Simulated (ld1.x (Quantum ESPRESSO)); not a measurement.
Pseudopotential generation for V: PAW, PBE, fully relativistic.

```
Element                 : V
Generator               : ld1.x (Quantum ESPRESSO) 7.5
Type                    : PAW
Functional              : PBE
Relativity              : fully relativistic
Frozen core             : [Ne]
Valence charge          : 13
Reference configuration : 3s2 3p6 3d3 4s1 4p0 (charge +1)
Partial waves           : 3s (bound): rcut 1.25, rcutus 1.50 bohr; 4s (bound): rcut 1.25, rcutus 1.50 bohr; 3p (bound): rcut 1.40, rcutus 1.55 bohr; 4p (bound, empty): rcut 1.40, rcutus 1.55 bohr; 3d (bound): rcut 1.00, rcutus 1.40 bohr; 3d channel at 4.1 Ry: rcut 1.00, rcutus 1.40 bohr
Local potential         : all-electron potential smoothed inside 1.50 bohr (lloc = -1)
Core correction         : Bessel-smoothed model core, default radius (core density twice the valence density)
Augmentation charge     : BESSEL, radius 0.75 bohr
```

Open shells are filled in proportion to 2j + 1 (rel_dist='average').

All-electron outer shells of the reference configuration (PBE, scalar-relativistic, ld1.x):

| shell | level (eV) | outermost node (bohr) | outermost maximum (bohr) |
| --- | --- | --- | --- |
| 2p | -510.70 | – | 0.21 |
| 3s | -77.83 | 0.38 | 0.82 |
| 3p | -51.65 | 0.35 | 0.84 |
| 3d | -12.63 | – | 0.90 |
| 4s | -10.90 | 1.17 | 2.59 |
| 4p | -6.83 | 1.29 | 3.20 |

Results:

```
Largest excitation error : +4.1 meV (all-electron minus pseudo) for 3s2 3p6 3d2 4s0 4p0, out of 7 test configurations
```

The ghost test of this file was not conclusive.

Generation and tests took about 1.9 s on one core of a shared server CPU.
